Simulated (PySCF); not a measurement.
An unknown gives this computed stick spectrum. The calculation used PySCF 2.14.0, density-fitted response routines, TDDFT PBE0/def2-SVPD, vertical, gas phase, core orbitals frozen in the response. Geometries: PBE0-D3(BJ)/def2-SVP, one conformer each. Relativistic effects are left out although some hold elements past zinc.

| state | E (eV) | f |
| --- | --- | --- |
| S1 | 5.20 | 0.0004 |
| S2 | 5.23 | 0.063 |
| S3 | 5.28 | 0.0007 |
| S4 | 6.01 | 0.044 |
| S5 | 6.13 | 0.0006 |
| S6 | 6.59 | 0.047 |

Problem. Which candidate is it? All have the formula C4H4FNSe.
A. `N#C[C@]1(F)CC[Se]1`
B. `C[Se]/C(F)=C/C#N`
C. `FCc1c[se]cn1`

Solution. C. Its S1, at 5.20 eV, is the highest among the candidates; the nearest of the others has S1 at 4.51 eV. S1 is HOMO-2/HOMO-1→LUMO (≥93%). Löwdin shares by element: HOMO carbon 59% or more, selenium 24% (atoms not listed hold the other 17%); LUMO carbon 44% or more, selenium 24%, nitrogen 17% (atoms not listed hold the other 15%). At the same level the other candidates give, for their lowest levels:
- `C[Se]/C(F)=C/C#N`: 4.51 eV (f 0.174); 5.05 eV (f 0.147); 5.88 eV (f 0.011); 6.04 eV (f 0.017); 6.24 eV (f 0.236); HOMO -7.03, LUMO -1.67 eV
- `N#C[C@]1(F)CC[Se]1`: 3.82 eV (f 0.001); 5.41 eV (f 0.003); 5.70 eV (f 0.013); 6.02 eV (f 0.094); 6.43 eV (f 0.035); HOMO -7.17, LUMO -1.72 eV

Orbitals of the list HOMO-3 to LUMO+2 that lie within 0.01 eV of each other are written together with a slash and their weights summed (≥ marks a lower bound); for degenerate orbitals outside that list single weights are arbitrary.

Shape of the structure used: `[F:1][CH2:2][c:3]1[cH:4][se:5][cH:6][n:7]1`: F1–C2–C3–C4 2°.

Timing: 3 timed runs behind this (TDDFT PBE0/def2-SVPD; inputs of 11 atoms) took 47 to 89 s of wall time each, on one thread (processor not recorded).
